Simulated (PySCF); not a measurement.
Isomers of C8H16N2, mass 140.131 u with the commonest isotopes. Method: PBE0/pcSseg-1 in PySCF (dipole) on a GFN2-xTB geometry, gas phase. One conformer each, none proved a minimum here; rigid rotors.

Problem. Order these by dipole moment, largest first.
A. `[CH3:1][C@@H:2]1[CH2:3][CH2:4][CH2:5][N:6]([CH:7]2[CH2:8][CH2:9]2)[NH:10]1` with C5–N6–C7–C8 -152°, C1–C2–C3–C4 -176°, C2–C3–C4–C5 52°, C3–C4–C5–N6 -56°, C4–C5–N6–C7 -168°
B. `[CH2:1]=[CH:2][N:3]([NH:4][CH:5]1[CH2:6][CH2:7]1)[CH:8]([CH3:9])[CH3:10]` with C1–C2–N3–N4 -10°, C2–N3–N4–C5 -68°, N3–N4–C5–C6 176°, C2–N3–C8–C9 -153°
C. `[CH3:1][CH:2]([CH3:3])[C:4]1=[N:5][N:6]([CH3:7])[CH2:8][C@H:9]1[CH3:10]` with C1–C2–C4–N5 -60°, C4–N5–N6–C7 151°, N5–N6–C8–C9 -18°, N6–C8–C9–C10 -103°, C2–C4–C9–C8 173°
D. `[CH2:1]=[CH:2][CH2:3][N:4]([CH:5]=[CH2:6])[NH:7][CH2:8][CH2:9][CH3:10]` with C1–C2–C3–N4 109°, C2–C3–N4–C5 74°, C3–N4–C5–C6 -155°, C3–N4–N7–C8 -81°, N4–N7–C8–C9 -170°
E. `[CH3:1][CH2:2][NH:3][N:4]([CH:5]1[CH2:6][CH2:7]1)[CH:8]1[CH2:9][CH2:10]1` with C1–C2–N3–N4 -168°, C2–N3–N4–C5 152°, N3–N4–C5–C6 -65°, N3–N4–C8–C9 162°

Solution. D (2.13 D), C (1.89 D), A (1.38 D), E (1.24 D), B (0.73 D).

Problem. Order these by out-of-plane moment Σ m c² = (Ia + Ib − Ic)/2, smallest first.
A. `[CH2:1]=[CH:2][CH2:3][N:4]([CH:5]=[CH2:6])[NH:7][CH2:8][CH2:9][CH3:10]` with C1–C2–C3–N4 109°, C2–C3–N4–C5 74°, C3–N4–C5–C6 -155°, C3–N4–N7–C8 -81°, N4–N7–C8–C9 -170°
B. `[CH3:1][CH:2]([CH3:3])[C:4]1=[N:5][N:6]([CH3:7])[CH2:8][C@H:9]1[CH3:10]` with C1–C2–C4–N5 -60°, C4–N5–N6–C7 151°, N5–N6–C8–C9 -18°, N6–C8–C9–C10 -103°, C2–C4–C9–C8 173°
C. `[CH2:1]=[CH:2][N:3]([NH:4][CH:5]1[CH2:6][CH2:7]1)[CH:8]([CH3:9])[CH3:10]` with C1–C2–N3–N4 -10°, C2–N3–N4–C5 -68°, N3–N4–C5–C6 176°, C2–N3–C8–C9 -153°
D. `[CH3:1][C@@H:2]1[CH2:3][CH2:4][CH2:5][N:6]([CH:7]2[CH2:8][CH2:9]2)[NH:10]1` with C5–N6–C7–C8 -152°, C1–C2–C3–C4 -176°, C2–C3–C4–C5 52°, C3–C4–C5–N6 -56°, C4–C5–N6–C7 -168°
E. `[CH2:1]=[CH:2][N:3]([NH:4][CH2:5][CH2:6][CH3:7])[CH:8]1[CH2:9][CH2:10]1` with C1–C2–N3–N4 166°, C2–N3–N4–C5 -69°, N3–N4–C5–C6 176°, N4–C5–C6–C7 175°, C2–N3–C8–C9 -92°
F. `[CH3:1][N:2]1[CH2:3][CH2:4][CH2:5][N:6]1[CH:7]1[CH2:8][CH2:9][CH2:10]1` with C5–N6–C7–C8 -79°, C1–N2–C3–C4 -94°, N2–C3–C4–C5 -10°, C3–C4–C5–N6 -10°, C4–C5–N6–C7 -94°

Solution. D (33.64 u·Å²), E (38.40 u·Å²), A (51.76 u·Å²), F (62.41 u·Å²), B (66.88 u·Å²), C (75.63 u·Å²).

Problem. Order these by radius of gyration √(Σ m r²/M), smallest first.
A. `[CH2:1]=[CH:2][N:3]([NH:4][CH:5]1[CH2:6][CH2:7]1)[CH:8]([CH3:9])[CH3:10]` with C1–C2–N3–N4 -10°, C2–N3–N4–C5 -68°, N3–N4–C5–C6 176°, C2–N3–C8–C9 -153°
B. `[CH3:1][N:2]1[CH2:3][CH2:4][CH2:5][N:6]1[CH:7]1[CH2:8][CH2:9][CH2:10]1` with C5–N6–C7–C8 -79°, C1–N2–C3–C4 -94°, N2–C3–C4–C5 -10°, C3–C4–C5–N6 -10°, C4–C5–N6–C7 -94°
C. `[CH3:1][CH2:2][NH:3][N:4]([CH:5]1[CH2:6][CH2:7]1)[CH:8]1[CH2:9][CH2:10]1` with C1–C2–N3–N4 -168°, C2–N3–N4–C5 152°, N3–N4–C5–C6 -65°, N3–N4–C8–C9 162°
D. `[CH2:1]=[CH:2][N:3]([NH:4][CH2:5][CH2:6][CH3:7])[CH:8]1[CH2:9][CH2:10]1` with C1–C2–N3–N4 166°, C2–N3–N4–C5 -69°, N3–N4–C5–C6 176°, N4–C5–C6–C7 175°, C2–N3–C8–C9 -92°

Solution. B (2.185 Å), A (2.235 Å), C (2.338 Å), D (2.553 Å).

| SMILES | point group | Ia (u·Å²) | Ib (u·Å²) | Ic (u·Å²) | κ | μa (D) | μb (D) | μc (D) |
| --- | --- | --- | --- | --- | --- | --- | --- | --- |
| C=CN(NC1CC1)C(C)C | C1 | 339.03 | 436.58 | 624.36 | 0.02 | 0.04 | 0.63 | 0.35 |
| C[C@@H]1CCCN(C2CC2)N1 | C1 | 229.19 | 511.27 | 673.18 | -0.67 | 0.63 | 0.85 | 0.89 |
| CCNN(C1CC1)C1CC1 | C1 | 339.63 | 459.86 | 732.35 | 0.02 | 0.02 | 0.96 | 0.79 |
| C=CN(NCCC)C1CC1 | C1 | 245.26 | 706.73 | 875.20 | -0.81 | 1.49 | 0.13 | 0.04 |
| CC(C)C1=NN(C)C[C@H]1C | C1 | 275.24 | 496.53 | 638.00 | -0.57 | 0.57 | 1.37 | 1.16 |
| C=CCN(C=C)NCCC | C1 | 320.09 | 658.97 | 875.53 | -0.62 | 0.03 | 2.09 | 0.39 |
| CN1CCCN1C1CCC1 | C1 | 204.11 | 527.55 | 606.85 | -0.85 | 1.07 | 0.89 | 0.27 |

Cost: 7 timed runs behind this (PBE0/pcSseg-1 NMR shielding; inputs of 26 atoms) took 66 s to 3.3 min of wall time each (median 2.8 min), on one thread of Arm Neoverse N1 (where recorded). Some hosts were shared with other jobs.
